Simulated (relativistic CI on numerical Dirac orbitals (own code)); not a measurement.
Lr16+: sensitivity of the levels to the model

Base calculation: Dirac-Coulomb-Breit CI, orbitals from a KLI potential per configuration, a model potential for QED, unscaled Slater integrals.

Configurations in the expansion (outside the closed core [Kr] 4d10 4f14 5p6 5d10): 5s2.5f7.6s2, 5s2.5f9, 5s2.5f8.6s, 5s2.5f6.6s2.7s, 5s2.5f5.6s2.7s2, 5s2.5f7.7s2, 5f9.6s2. The list is cut by size and lacks configurations that can hold low levels.

Variants: (1) P86 correlation estimate; (2) configuration mixing switched off. Shifts of the energy above 5s2.5f7.6s2 8S°_7/2, in cm⁻¹, for the lowest level and the first level of each name with at least 55 % of one term (blank where a level changes its place among those of its configuration and J or its character, or is not in the variant):

```
               Level     Base  Δ(1)   Δ(2)
 5s2.5f7.6s2 8S°_7/2      0.0   0.0    0.0
5s2.5f7.6s2 6I°_13/2  52988.8  -0.1   +7.1
5s2.5f7.6s2 6I°_15/2  54490.5   0.0   -9.8
 5s2.5f7.6s2 6D°_1/2  67024.2  +0.4  -52.8
5s2.5f7.6s2 4N°_21/2  84985.9  +0.1  -15.1
```

At this charge energies of transitions that change n are usually good to better than 1 %, and those within a shell (Δn = 0) to a few per cent. Terms inside the open d or f shell come out 10 to 20 % too wide with unscaled integrals.

Ionisation energy from the two ground configurations alone: base 319.098 eV; P86 correlation estimate 320.984 eV. The NIST ASD value (theoretical) is 344 eV. The gap of more than 2 % comes from missing correlation, or from a tabulated value that is itself an estimate.

LS names give the leading component of a level, which can be under half, so a name can repeat, a term be missing and a line seem to break the LS rules.

Cost: 3 timed runs behind this took 1.4 to 1.5 s of wall time each, on one thread (processor not recorded).
